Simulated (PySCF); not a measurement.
Spectrum to structure. Method used: TDDFT PBE0/def2-SVPD, vertical, gas phase, core orbitals frozen in the response in PySCF. Geometries: GFN2-xTB, one conformer each.

```json
{"state": "S1", "E (eV)": "6.23", "λ (nm)": "199.1", "f": "0.131"}
{"state": "S2", "E (eV)": "6.35", "λ (nm)": "195.4", "f": "0.089"}
{"state": "S3", "E (eV)": "6.55", "λ (nm)": "189.3", "f": "0.0046"}
{"state": "S4", "E (eV)": "6.84", "λ (nm)": "181.2", "f": "0.020"}
{"state": "S5", "E (eV)": "6.92", "λ (nm)": "179.3", "f": "0.0058"}
{"state": "S6", "E (eV)": "7.16", "λ (nm)": "173.1", "f": "0.016"}
{"state": "S7", "E (eV)": "7.52", "λ (nm)": "165.0", "f": "0.011"}
{"state": "S8", "E (eV)": "7.59", "λ (nm)": "163.3", "f": "0.0062"}
```

Triplets computed (Tamm–Dancoff): 4.93, 5.89, 5.99 eV.

Question: Which candidate is it? All have the formula C4H7NSi.
A. `C/C=C/[SiH2]C#N`
B. `C#C/C=N/C[SiH3]`
C. `C=C1CC=N[SiH2]1`
D. `C[Si@@H]1C[C@@H]1C#N`
E. `[H]/N=C(\C)C#C[SiH3]`

Answer: D. Its S1 lies at 6.23 eV; the nearest of the others has S1 at 6.60 eV. S1 is HOMO→LUMO (62%), HOMO→LUMO+2 (18%), HOMO→LUMO+1 (9%). Löwdin shares by element: HOMO carbon 40% or more, silicon 22%, nitrogen 15% (atoms not listed hold the other 23%); LUMO silicon 38%, carbon 19% or more, hydrogen 13% or more (atoms not listed hold the other 30%). At the same level the other candidates give, for their lowest levels:
- `[H]/N=C(\C)C#C[SiH3]`: 4.57 eV (f 0.001); 4.98 eV (f 0.000); 5.57 eV (f 0.193); 6.21 eV (f 0.001); 6.72 eV (f 0.003); T1 3.77 eV; HOMO -7.78, LUMO -1.43 eV
- `C#C/C=N/C[SiH3]`: 4.43 eV (f 0.004); 5.20 eV (f 0.001); 5.42 eV (f 0.470); 6.42 eV (f 0.002); 6.81 eV (f 0.097); T1 3.44 eV; HOMO -7.40, LUMO -1.40 eV
- `C/C=C/[SiH2]C#N`: 6.60 eV (f 0.090); 6.83 eV (f 0.046); 6.92 eV (f 0.019); 7.00 eV (f 0.380); 7.15 eV (f 0.012); T1 4.26 eV; HOMO -8.14, LUMO -0.82 eV
- `C=C1CC=N[SiH2]1`: 4.49 eV (f 0.001); 5.19 eV (f 0.000); 6.12 eV (f 0.039); 6.17 eV (f 0.005); 6.50 eV (f 0.021); T1 3.87 eV; HOMO -6.99, LUMO -0.64 eV

Time and hardware: 5 timed runs behind this (TDDFT PBE0/def2-SVPD; inputs of 13 atoms) took 20 to 51 s of wall time each (median 40 s), on one thread of Arm Neoverse N1 or Arm Neoverse V2. The hosts were shared with other jobs.
